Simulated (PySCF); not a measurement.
## Removing the step error of a finite difference

System: CH₄BrGaO (SMILES [CH3][Ga]([OH])[Br]), singlet, at a GFN2-xTB geometry (such geometries of metal compounds can be far from the true shape). Level: PBE/6-31G, polarisability run with PySCF. Sums are taken with unrounded values, so a last digit can differ.

Second differences of the energy in a field along z gave a polarisability along z of 42.096 bohr³ at step 0.005 and 43.652 bohr³ at step 0.05 (atomic units).

**Question.** Extrapolate to zero step.

**Answer.** The leading error of a symmetric difference goes as h², so A(h) = A0 + c h². Then c = (43.652 - (42.096))/(0.05² - 0.005²) = 628 (atomic units) and A0 = 42.096 - c × 0.005² = 42.080 bohr³. The analytic value from the same program and level is 42.082 bohr³: the smaller step missed it by 0.014, the extrapolation by -0.001.
